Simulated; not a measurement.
The phosphorus ion P9+, configuration 1s1 2s2 2p(1/2: 2, 3/2: 1) (not the ground configuration).

Method: Dirac Kohn-Sham, PBE, spin-unpolarised, spherical densities, finite nucleus; Fermi nuclear charge, rms radius 3.1889 fm; computed with a radial shooting solver on a logarithmic mesh with Libxc functionals.

Energy parts (Ry):
| part | energy |
|---|---|
| total | -431.79922 |
| kinetic | 433.93402 |
| electron-nucleus | -936.47352 |
| Hartree | 93.90774 |
| exchange-correlation | -23.16746 |

Orbitals (lengths in bohr, moments of r in powers of bohr; r(90%) holds 90 % of the orbital's charge):
| orbital | occ. | eigenvalue (Ry) | r(90%) | <r> | small-component weight |
|---|---|---|---|---|---|
| 1s1/2 | 1 | -187.2317 | 0.180 | 0.1012 | 2.94e-03 |
| 2s1/2 | 2 | -32.99450 | 0.696 | 0.4516 | 5.65e-04 |
| 2p1/2 | 2 | -30.45970 | 0.640 | 0.3928 | 5.58e-04 |
| 2p3/2 | 1 | -30.34933 | 0.642 | 0.3944 | 5.56e-04 |

The highest occupied level is 2p3/2 at -412.92 eV. Summed over all electrons, <r^2> = 1.060 bohr^2, which gives a Langevin (diamagnetic) susceptibility term of -0.839 x 10^-6 cm^3/mol.

The calculation behind this took 0.05 s of wall time on one thread (processor not recorded).
